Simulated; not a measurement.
Reactions of `CN([SiH2]F)[SiH2]F`.

Computed with an electronic-structure code on PBE0-D4/def2-TZVP structures; ΔE is electronic, products minus reactants. CBS: MP2 limit from def2 TZ/QZ plus the TZ coupled-cluster correction, frozen cores. This one scheme is used for every species. Each species was taken in one conformer, which may not be the lowest.

**Question.** Order these by ΔE at CCSD(T)/CBS, lowest first. (Estimate.)
A. `CN([SiH2]F)[SiH2]F` + `[SiH3]P` → `F[SiH2]P` + `CN([SiH3])[SiH2]F`
B. `CN([SiH2]F)[SiH2]F` + `NBO` → `NBO[SiH2]F` + `CN[SiH2]F`
C. `CN([SiH2]F)[SiH2]F` + PH₃ → `F[SiH2]P` + `CN[SiH2]F`
D. `CN([SiH2]F)[SiH2]F` + `O[SiH2][SiH2]F` → `F[SiH2][SiH2]F` + `CN([SiH2]O)[SiH2]F`

**Answer.** B (-41.3 kJ/mol), D (+3.3 kJ/mol), A (+25.0 kJ/mol), C (+56.5 kJ/mol).

Largest T1 diagnostic: 0.013, for `[SiH3]P`.

Wall times of runs on species here: PBE0-D4/def2-TZVP vibrational analysis (6 runs), 8.5 s to 3.2 min each. They ran on 2 threads of AMD EPYC 7R13 or Arm Neoverse V1 (where recorded), plus one NVIDIA H100 GPU for one of the runs. Some shared hosts and GPUs; development build.
